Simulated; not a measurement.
All-electron atom: U5+ in [Rn] 5f1. All-electron calculation, non-relativistic Kohn-Sham, PBE, spin-unpolarised, spherical densities, point nucleus; relativity is left out, which matters for an element this heavy. Program: a radial shooting solver on a logarithmic mesh with Libxc functionals.

Local quantities along the radius. ELF = 1/(1 + alpha^2) is the electron localisation function; alpha = (tau - tau_W)/tau_unif compares the Pauli kinetic energy density with that of the uniform gas; 4 pi r^2 rho is in e/bohr.

r (bohr)	ELF	alpha	4 pi r^2 rho
0.0005458	0.999	0.02304	1.903
0.0006303	0.999	0.02353	2.499
0.0007338	0.999	0.02413	3.323
0.0008474	0.999	0.02482	4.340
0.0009786	0.999	0.02564	5.650
0.00113	0.999	0.02662	7.329
0.001316	0.999	0.02787	9.599
0.00152	0.999	0.02931	12.33
0.001755	0.999	0.03107	15.75
0.002027	0.999	0.03324	19.98
0.002359	0.999	0.03611	25.48
0.002725	0.998	0.03955	31.78
0.003147	0.998	0.04394	39.23
0.003634	0.998	0.04962	47.85
0.004231	0.997	0.05758	58.15
0.004886	0.995	0.06780	68.82
0.005643	0.993	0.08184	80.00
0.006517	0.990	0.1016	91.12
0.007587	0.983	0.1321	102.0
0.008762	0.970	0.1753	110.5
0.01012	0.945	0.2409	116.4
0.01169	0.895	0.3419	119.2
0.0136	0.796	0.5070	118.8
0.01571	0.648	0.7367	116.0
0.01815	0.486	1.029	112.5
0.02096	0.371	1.303	110.7
0.0244	0.334	1.411	113.5
0.02817	0.381	1.274	122.2
0.03254	0.492	1.017	136.1
0.03758	0.615	0.7920	152.3
0.04375	0.695	0.6621	166.2
0.05052	0.702	0.6514	171.3
0.05835	0.635	0.7580	166.8
0.06738	0.509	0.9815	156.3
0.07845	0.399	1.227	147.1
0.0906	0.399	1.227	147.4
0.1046	0.504	0.9913	156.5
0.1208	0.630	0.7667	165.4
0.1407	0.675	0.6936	161.9
0.1625	0.588	0.8363	142.9
0.1876	0.406	1.211	119.6
0.2167	0.324	1.444	107.8
0.2522	0.454	1.096	113.3
0.2913	0.646	0.7403	122.6
0.3364	0.726	0.6143	117.9
0.3885	0.671	0.7007	94.67
0.4523	0.446	1.115	63.90
0.5224	0.269	1.647	44.68
0.6033	0.359	1.336	38.66
0.6967	0.617	0.7872	37.72
0.8111	0.707	0.6440	33.14
0.9368	0.587	0.8396	24.71
1.082	0.365	1.318	16.70
1.249	0.289	1.568	11.98
1.454	0.460	1.083	9.709
1.68	0.700	0.6549	7.930
1.94	0.793	0.5105	5.565
2.24	0.758	0.5655	3.126
2.608	0.573	0.8628	1.294
3.012	0.272	1.637	0.4252
3.479	0.062	3.879	0.1030
4.018	0.007	11.69	0.01756
4.677	0.000	49.99	0.001761
5.401	0.000	269.3	0.0001256

On this mesh the ELF has minima near r = 0.024, 0.078, 0.22, 0.52, 1.2 bohr, which separate the shells, and maxima near 0.051 (0.70), 0.14 (0.68), 0.34 (0.73), 0.81 (0.71), 1.9 (0.79).

Self-consistent cycle (total energy in hartree, residual of the potential): 1: -25640.46031, 2e+01; 2: -25657.93916, 9e+00; 3: -25663.65159, 8e-01; 4: -25663.65701, 5e-01; 5: -25663.67473, 2e-02; 6: -25663.67477, 4e-03; 7: -25663.67477, 2e-03; 8: -25663.67477, 1e-04; 9: -25663.67477, 6e-05; 10: -25663.67477, 3e-06; 11: -25663.67477, 1e-06; 12: -25663.67477, 1e-07; 13: -25663.67477, 7e-09.

Timing: the run behind this needed 0.13 s of wall time on one thread (processor not recorded).
